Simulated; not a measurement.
Results of a calculation; reference values are marked as such.
Initial-state core-level shifts of neutral francium when its valence configuration changes from [Rn] 7s1. Code: a radial shooting solver on a logarithmic mesh with Libxc functionals. Model: scalar-relativistic Kohn-Sham, r2SCAN, spin-polarised, spherical densities, finite nucleus; open shells are filled with parallel spins first (spin-orbit coupling, left out, can overturn this in heavy ions); meta-GGA in the generalised Kohn-Sham scheme; Fermi nuclear charge, rms radius 5.6951 fm. Shifts are changes of the shell-averaged eigenvalues in eV (positive: less bound); the change of the density at the nucleus, which sets a Mossbauer isomer shift, is in e/bohr^3, on a base of 4.457e+06.

valence          3p      4f      5p      6s  density at nucleus
7p1          -1.501  -1.501  -1.498  -1.501               -51.6
6d0.5 7s0.5  -0.429  -0.429  -0.426  -0.408               -26.6
7s0.5 7p0.5  -0.787  -0.787  -0.786  -0.791               -28.9
5f0.5 6d0.5  -1.957  -1.956  -1.951  -1.923               -52.3
6d1          -0.803  -0.802  -0.797  -0.761               -52.4

Time and hardware: 6 timed runs behind this took 0.27 to 0.5 s of wall time each (median 0.3 s), on one thread of Arm Neoverse V2. The hosts were shared with other jobs.
